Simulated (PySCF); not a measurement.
Ga(F)2(OH)(SH2) (F2GaH3OS), SMILES S.[OH][Ga]([F])[F] (of its parts, which are bonded in the computed structure), neutral, multiplicity 1.

Geometry optimised at PBE0-D3(BJ)/def2-SVP. The structure was generated by enumeration; whether it is a known compound was not checked. The values are those of a single conformer.

These are PBE0/def2-TZVP (PySCF) values and carry that method's errors.

Gas-phase values at a fixed geometry.

The total energy is -2599.36716 hartree. The highest occupied level is -8.85 eV and the lowest empty level is -0.82 eV. The orbital gap is 8.03 eV, the dipole moment comes out as 3.91 D and the quadrupole, principal values (traceless, Buckingham form, about the centre of nuclear charge) comes out as -10.24, -1.50, 11.74 D·Å. The mean static polarisability is 47.2 bohr³ (7.00 Å³) and the polarisability, principal values is 42.5, 46.0, 53.2 bohr³.
